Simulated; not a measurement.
Input (B2PLYP/def2-TZVPD):

Input:
```yaml
crystal:
  periodic: [false, false, false]
  atoms:
    - {symbol: Mo, position_ang: [-0.00000000, -0.00000000, -0.00000000]}
    - {symbol: F, position_ang: [1.80376410, -0.34689988, -0.30836166]}
    - {symbol: F, position_ang: [-0.78401868, -0.50872651, 1.61105661]}
    - {symbol: F, position_ang: [-1.01974542, 0.85562639, -1.30269495]}
basis:
  gaussian:
    orbitals: def2-TZVPD
hamiltonian:
  xc: {name: B2PLYP}
total_charge: -1
magnetization: {spin_polarized: true, initial_magnetization: 2}
correlation: {electrons: outside_noble_gas}
```

Output:

```
Functional definition: B2PLYP
integrals: 0.21 GiB planned
1128 factors; integrals over basis functions are off by at most 9.9e-4 eV
mean field: 0.95 GiB planned
mean field evaluation 1: about -9995.2457 eV, gradient 1.6e1 eV
mean field evaluation 2: about -9995.3511 eV, gradient 1.7e1 eV
mean field evaluation 4: about -9996.8482 eV, gradient 3.3e0 eV
mean field evaluation 8: about -9996.9183 eV, gradient 5.5e-1 eV
mean field evaluation 16: about -9996.9274 eV, gradient 1.5e-2 eV
mean field evaluation 32: about -9996.7895 eV, gradient 1.5e0 eV
mean field -9996.92737920 eV, -367.3803050248 hartree, gradient 8.2e-6 eV, S^2 2.049029; 6 other end points of the search recorded, 0 dependent functions left out
7 core orbitals not correlated
reference -9996.92751988 eV, -367.3803101946 hartree; 15, 13 occupied and 138, 140 virtual orbitals, 1128 factors
second order -31.25748887 eV of doubles, -0.00000000 eV of singles
Total energy: -10005.36704187 eV, -367.6904569074 hartree
```

This state (charge -1, triplet) is run at the relaxed geometry of the species with charge 0 and multiplicity 4.
